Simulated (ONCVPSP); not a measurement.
# Building the ONCV potential for Au (Z = 79) (PBE, scalar-relativistic).

ONCVPSP 4.0.1 was run on this input:

```
# ATOM AND REFERENCE CONFIGURATION
# atsym  z   nc   nv     iexc    psfile
  Au 79.00   11    4        4      upf
#
#   n    l    f
    1    0    2.00
    2    0    2.00
    2    1    6.00
    3    0    2.00
    3    1    6.00
    3    2   10.00
    4    0    2.00
    4    1    6.00
    4    2   10.00
    5    0    2.00
    5    1    6.00
    4    3   14.00
    5    2   10.00
    6    0    0.50
    6    1    0.50
#
# PSEUDOPOTENTIAL AND OPTIMIZATION
# lmax
    3
#
#   l,   rc,      ep,       ncon, nbas, qcut
    0    1.95    0.00    4    7    3.00
    1    3.25    0.00    5    8    2.20
    2    1.55    0.00    4    9    6.00
    3    0.85    0.00    4    9   16.20
#
# LOCAL POTENTIAL
# lloc, lpopt,  rc(5),   dvloc0
    3    5    0.85    0.00
#
# VANDERBILT-KLEINMAN-BYLANDER PROJECTORs
# l, nproj, debl
    0    2    0.40
    1    2    3.80
    2    2    2.70
    3    0    1.50
#
# MODEL CORE CHARGE
# icmod, fcfact, rcfact
    1    0.70    0.00
#
# LOG DERIVATIVE ANALYSIS
# epsh1, epsh2, depsh
   -5.00    5.00    0.04
#
# OUTPUT GRID
# rlmax, drl
    6.00    0.01
#
# TEST CONFIGURATIONS
# ncnf
    4
# nvcnf
#   n    l    f
    4
    4    3   14.00
    5    2   10.00
    6    0    1.00
    6    1    0.00
#
    4
    4    3   14.00
    5    2   10.00
    6    0    0.00
    6    1    0.00
#
    4
    4    3   14.00
    5    2    9.00
    6    0    0.00
    6    1    0.00
#
    4
    4    3   14.00
    5    2   10.00
    6    0    0.50
    6    1    0.00
#
```

Command:

```bash
oncvpsp.x < Au.dat > Au.out
```

Resulting log (shortened: citation, most of the input echo, consistency checks and plot data are left out):

```
ONCVPSP  (Optimized Norm-Conservinng Vanderbilt PSeudopotential)
scalar-relativistic version 4.0.1

#   n    l    f        energy (Ha)
    1    0    2.00    -2.9689689E+03
    2    0    2.00    -5.2386446E+02
    2    1    6.00    -4.5280984E+02
    3    0    2.00    -1.2367732E+02
    3    1    6.00    -1.0307218E+02
    3    2   10.00    -8.1085620E+01
    4    0    2.00    -2.6877573E+01
    4    1    6.00    -2.0122665E+01
    4    2   10.00    -1.2019044E+01
    5    0    2.00    -4.0256719E+00
    5    1    6.00    -2.2407093E+00
    4    3   14.00    -3.0237267E+00
    5    2   10.00    -2.9485911E-01
    6    0    0.50    -2.4356048E-01
    6    1    0.50    -5.0352907E-02

Reference configufation results
  iterations    29
  all-electron total energy (Ha)   -1.90117767D+04

Begin loop to  construct optimized pseudo wave functions
and semi-local pseudopoentials for all angular momenta

   Wellstate for l =  0  n =  7
     eigenvalue =   0.1564
     asymptotic potential =   0.6564
     half-point radius =  8.6109

Calculating optimized projector #   1

 for l=   0

    Fraction of norm inside rc  0.196560
    Optimizing pswf for qcut=   3.00 a_B^-1,  ecut=   4.50 Ha
    Residual kinetic energy error=  1.31D-03 Ha

    Energy error per electron        Cutoff
         Ha          eV             Ha
         0.01000     0.27211        3.00
         0.00100     0.02721        5.45
         0.00010     0.00272       28.66
         0.00001     0.00027       36.00

Calculating optimized projector #   2

 for l=   0

    Fraction of norm inside rc  0.070512
    Optimizing pswf for qcut=   3.00 a_B^-1,  ecut=   4.50 Ha
    Residual kinetic energy error=  1.01D-03 Ha

    Energy error per electron        Cutoff
         Ha          eV             Ha
         0.01000     0.27211        2.85
         0.00100     0.02721        4.49
         0.00010     0.00272        8.18
         0.00001     0.00027       38.41

   Wellstate for l =  1  n = 10
     eigenvalue =   3.7496
     asymptotic potential =   4.2496
     half-point radius =  5.5622

Calculating optimized projector #   1

 for l=   1

    Fraction of norm inside rc  0.251106
    Optimizing pswf for qcut=   2.20 a_B^-1,  ecut=   2.43 Ha
    Residual kinetic energy error=  9.78D-04 Ha

    Energy error per electron        Cutoff
         Ha          eV             Ha
         0.01000     0.27211        0.59
         0.00100     0.02721        2.33
         0.00010     0.00272       12.87
         0.00001     0.00027       16.96

Calculating optimized projector #   2

 for l=   1

    Fraction of norm inside rc  0.157823
    Optimizing pswf for qcut=   2.20 a_B^-1,  ecut=   2.43 Ha
    Residual kinetic energy error=  1.02D+00 Ha

    Energy error per electron        Cutoff
         Ha          eV             Ha
         0.01000     0.27211        8.56
         0.00100     0.02721       17.83
         0.00010     0.00272       21.19
         0.00001     0.00027       23.21

   Wellstate for l =  2  n =  7
     eigenvalue =   2.4051
     asymptotic potential =   2.9051
     half-point radius =  3.5666

Calculating optimized projector #   1

 for l=   2

    Fraction of norm inside rc  0.557055
    Optimizing pswf for qcut=   6.00 a_B^-1,  ecut=  18.01 Ha
    Residual kinetic energy error=  1.85D-03 Ha

    Energy error per electron        Cutoff
         Ha          eV             Ha
         0.01000     0.27211       14.98
         0.00100     0.02721       20.11
         0.00010     0.00272       83.55
         0.00001     0.00027      127.26

Calculating optimized projector #   2

 for l=   2

    Fraction of norm inside rc  0.080385
    Optimizing pswf for qcut=   6.00 a_B^-1,  ecut=  18.01 Ha
    Residual kinetic energy error=  2.35D-03 Ha

    Energy error per electron        Cutoff
         Ha          eV             Ha
         0.01000     0.27211       15.33
         0.00100     0.02721       19.60
         0.00010     0.00272       33.86
         0.00001     0.00027       77.92

Calculating optimized projector #   1

 for l=   3

    Fraction of norm inside rc  0.922553
    Optimizing pswf for qcut=  16.20 a_B^-1,  ecut= 131.23 Ha
    Residual kinetic energy error=  1.12D-02 Ha

    Energy error per electron        Cutoff
         Ha          eV             Ha
         0.01000     0.27211      133.78
         0.00100     0.02721      452.18
         0.00010     0.00272      581.82
         0.00001     0.00027      883.71

Construct Vanderbilt / Kleinmman-Bylander projectors

B matrix Hermiticity error, ll=   0
   1   2    1.5468E-05

  Orthonormal projector coefficients  5.3057E+01  4.8310E+00

B matrix Hermiticity error, ll=   1
   1   2   -6.1549E-05

  Orthonormal projector coefficients  1.5553E+01  8.9144E-01

B matrix Hermiticity error, ll=   2
   1   2   -3.4142E-04

  Orthonormal projector coefficients  3.6207E+01  4.7786E+00

Model core correction analysis
  based on d2Exc/dn_idn_j

d2excae - all-electron derivatives

   -3.054336D-02   -2.909822D-03   -8.136795D-04   -2.145773D-04
   -2.909817D-03   -1.701177D-02   -9.481003D-03   -2.666688D-03
   -8.136812D-04   -9.503185D-03   -1.911911D-02   -7.710873D-03
   -2.145803D-04   -2.704228D-03   -7.821456D-03   -3.847688D-03

d2excps - pseudofunction derivatives with no core correction

   -5.779488D-02   -4.317230D-03   -1.533807D-04   -3.369336D-05
   -4.317226D-03   -2.301491D-02   -1.091875D-02   -2.980344D-03
   -1.533804D-04   -1.094492D-02   -2.006046D-02   -8.006870D-03
   -3.369656D-05   -3.025025D-03   -8.139094D-03   -3.955982D-03

rms 2nd derivative error    7.022354E-03

Polynomial model core charge

d2excps - pseudofunction derivatives with core correction

   -4.975578D-02   -2.923025D-03   -1.226458D-04   -2.588457D-05
   -2.923026D-03   -1.719354D-02   -1.004045D-02   -2.836699D-03
   -1.226453D-04   -1.006263D-02   -1.913238D-02   -7.738925D-03
   -2.588710D-05   -2.874223D-03   -7.849464D-03   -3.835416D-03

rms 2nd derivative error    4.814447E-03

Pseudoatom total energy -336.599607

Diagnostic tests using Vanderbilt-Kleinman-Bylander pseudopotentials
  1 or more projectors used as specified by nproj input data

   l    rcore       rmatch      e in        delta e   norm test  slope test

   0   1.9537823   2.0131034  -0.2435605   0.0000001   1.0000352   1.0000262
run_diag: lschvkbbe ERROR   2   1   0  60  1.56439512E-01  9.07955606E-02
   0   1.9537823   2.0131034   0.1564395  -0.0656440   0.0154925   0.0301495

   1   3.2681540   3.3673823  -0.0503529   0.0000000   1.0000184   1.0000050
   1   3.2681540   3.3673823   3.7496471   0.0000086   1.0000904   1.0000904

   2   1.5565136   1.6037727  -0.2948591   0.0000003   1.0001031   1.0001189
   2   1.5565136   1.6037727   2.4051409   0.0000328   1.0004531   1.0004531

   3   0.8506617   0.8764896  -3.0237267  -0.0000314   0.9999816   1.0000406

 Testing for bound ghosts
   n   l    E NL Schr. Eq   E Basis Diag.   E Cutoff

       0                      -24.864751     48.64  WARNING - GHOST(-)
       0                       -3.532316     48.64  WARNING - GHOST(-)
   1   0       -0.243560       -0.231052     48.64

       1                      -27.208366     28.16  WARNING - GHOST(-)
       1                       -0.232016     28.16  WARNING - GHOST(-)
   2   1       -0.050353       -0.043950     28.16

   3   2       -0.294859       -0.286679    182.81

 Testing for highly-localized positive-energy ghosts
       l    <radius>/rc     E Basis Diag.   E Cutoff

       0        0.854924       11.338203     48.64  WARNING - GHOST(+)

       2        0.487015       11.371501    182.81  WARNING - GHOST(+)

Test configuration 0

   n   l     f        eae           eps        diff
   1   0  2.0000-2968.96885409
   2   0  2.0000 -523.86445984
   2   1  6.0000 -452.80984024
   3   0  2.0000 -123.67731741
   3   1  6.0000 -103.07218478
   3   2 10.0000  -81.08561964
   4   0  2.0000  -26.87757288
   4   1  6.0000  -20.12266466
   4   2 10.0000  -12.01904396
   5   0  2.0000   -4.02567190
   5   1  6.0000   -2.24070926
   4   3 14.0000   -3.02372674   -3.02375813   -3.14D-05
   5   2 10.0000   -0.29485911   -0.29485876    3.49D-07
   6   0  0.5000   -0.24356048   -0.24356042    6.03D-08
   6   1  0.5000   -0.05035291   -0.05035288    2.77D-08

    Total energies and differences
      AE_ref= -1.90117767D+04  AE_tst= -1.90117767D+04  dif=  0.00D+00
      PS_ref= -3.36599607D+02  PS_tst= -3.36599607D+02  dif= -1.71D-13
      PSP excitation error=  1.71D-13

Test configuration 1

   n   l     f        eae           eps        diff
   1   0  2.0000-2968.92589778
   2   0  2.0000 -523.82239757
   2   1  6.0000 -452.76777819
   3   0  2.0000 -123.63495332
   3   1  6.0000 -103.02982059
   3   2 10.0000  -81.04334170
   4   0  2.0000  -26.83501075
   4   1  6.0000  -20.08010982
   4   2 10.0000  -11.97652401
   5   0  2.0000   -3.98249004
   5   1  6.0000   -2.19696170
   4   3 14.0000   -2.98117312   -2.98405518   -2.88D-03
   5   2 10.0000   -0.25273410   -0.25284536   -1.11D-04
   6   0  1.0000   -0.21176012   -0.21153698    2.23D-04

    Total energies and differences
      AE_ref= -1.90117767D+04  AE_tst= -1.90118705D+04  dif= -9.38D-02
      PS_ref= -3.36599607D+02  PS_tst= -3.36693418D+02  dif= -9.38D-02
      PSP excitation error= -3.60D-06

Test configuration 2

   n   l     f        eae           eps        diff
   1   0  2.0000-2969.23845579
   2   0  2.0000 -524.13205489
   2   1  6.0000 -453.07748944
   3   0  2.0000 -123.94533868
   3   1  6.0000 -103.34021348
   3   2 10.0000  -81.35347159
   4   0  2.0000  -27.14592613
   4   1  6.0000  -20.39101133
   4   2 10.0000  -12.28732625
   5   0  2.0000   -4.29519845
   5   1  6.0000   -2.51159431
   4   3 14.0000   -3.29206627   -3.28525445    6.81D-03
   5   2 10.0000   -0.56330305   -0.56287377    4.29D-04

    Total energies and differences
      AE_ref= -1.90117767D+04  AE_tst= -1.90115247D+04  dif=  2.52D-01
      PS_ref= -3.36599607D+02  PS_tst= -3.36347291D+02  dif=  2.52D-01
      PSP excitation error= -3.62D-04

Test configuration 3

psatom: WARNING lschvkbb convergence error n,l,iter=   2   1   4
ea(ii),et,emin,emax -5.471913E-02 -6.019105E-02 -6.019105E-02 -6.019105E-02
run_config: WARNING for fully non-local PS atom, stg. 1
 WARNING no output for configuration 4

Test configuration 4

   n   l     f        eae           eps        diff
   1   0  2.0000-2969.07622822
   2   0  2.0000 -523.97139902
   2   1  6.0000 -452.91680360
   3   0  2.0000 -123.78431992
   3   1  6.0000 -103.17919078
   3   2 10.0000  -81.19258655
   4   0  2.0000  -26.98464246
   4   1  6.0000  -20.22973741
   4   2 10.0000  -12.12610851
   5   0  2.0000   -4.13307867
   5   1  6.0000   -2.34855762
   4   3 14.0000   -3.13081005   -3.12918533    1.62D-03
   5   2 10.0000   -0.40282954   -0.40265166    1.78D-04
   6   0  0.5000   -0.34454475   -0.34473902   -1.94D-04

    Total energies and differences
      AE_ref= -1.90117767D+04  AE_tst= -1.90117318D+04  dif=  4.48D-02
      PS_ref= -3.36599607D+02  PS_tst= -3.36554734D+02  dif=  4.49D-02
      PSP excitation error= -4.54D-05
```

Note: ghosts flagged at negative energy: s at -676.6 eV, s at -96.1 eV, p at -740.4 eV, p at -6.3 eV; GHOST(+) flagged for s at 308.5 eV, d at 309.4 eV. A true bound ghost makes a file unfit for plane-wave use.

The run took about 3.9 s on one core of a shared server CPU.
